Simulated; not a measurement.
Reactions of `CC[Si]O[SiH3]`.

Isolated molecules relaxed with PBE0-D4/def2-TZVP; ΔE leaves out vibrations. CCSD(T)/CBS adds triple-zeta CCSD(T) − MP2 to the extrapolated MP2 energy (def2 sets, frozen cores). This one scheme is used for every species. DFT in def2-TZVPP. Each species was taken in one conformer, which may not be the lowest.

| reaction | PBE0-D4 (kcal/mol) | ωB97X-V (kcal/mol) | CCSD(T)/CBS(def2) (kcal/mol) |
| --- | --- | --- | --- |
| `CC[Si]O[SiH3]` + `CC1[SiH2]S1` → `[SiH3]C1[SiH2]S1` + `CC[Si]OC` | 32.7 | 33.7 | 34.7 |
| `CC[Si]O[SiH3]` → `O/C=C/[SiH2][SiH3]` | 40.3 | 43.5 | 46.3 |
| `CC[Si]O[SiH3]` + CH₃SH → `CC[Si]SC` + silanol | 5.5 | 9.4 | 7.8 |
| `CC[Si]O[SiH3]` + `C[SiH](N)S` → `C[SiH](S)N[SiH3]` + `CC[Si]O` | 7.4 | 8.4 | 8.5 |
| `CC[Si]O[SiH3]` + `CO[SiH](O)F` → `CO[SiH](F)O[SiH3]` + `CC[Si]O` | -2.5 | -2.7 | -2.6 |
| `CC[Si]O[SiH3]` + H–F → `CCF` + `[SiH]O[SiH3]` | 17.8 | 14.9 | 19.1 |
| `CC[Si]O[SiH3]` + `CC(=O)OC(C)C` → `[SiH]O[SiH3]` + `CCC(C)(C)OC(C)=O` | 9.9 | 8.0 | 8.1 |
| `CC[Si]O[SiH3]` + `F[SiH]([SiH3])O[SiH3]` → `[SiH3]O[Si]O[SiH3]` + `CC[SiH](F)[SiH3]` | -13.1 | -13.2 | -12.5 |
| `CC[Si]O[SiH3]` + `[CH3][AlH][BH]O` → `[CH3][Al]([SiH3])[BH]O` + `CC[Si]O` | 14.8 | 19.2 | 19.5 |
| `CC[Si]O[SiH3]` + `CNCS` → `CNCS[SiH3]` + `CC[Si]O` | 3.2 | 6.3 | 6.4 |

Largest T1 diagnostic: 0.014, for `[SiH]O[SiH3]`.

Wall times of runs on species here (2 to 23 atoms): PBE0-D4/def2-TZVPP single point (25 runs), 0.15 to 23 s each on 2 to 5 threads, plus one NVIDIA H100 GPU for 4 of the runs; PBE0-D4/def2-TZVP vibrational analysis (18 runs), 1.2 s to 4.4 min each on 2 to 4 threads. They ran on various AMD EPYC, Arm Neoverse and Intel Xeon processors (where recorded). Some hosts and some GPUs were shared, and the program was a development build.
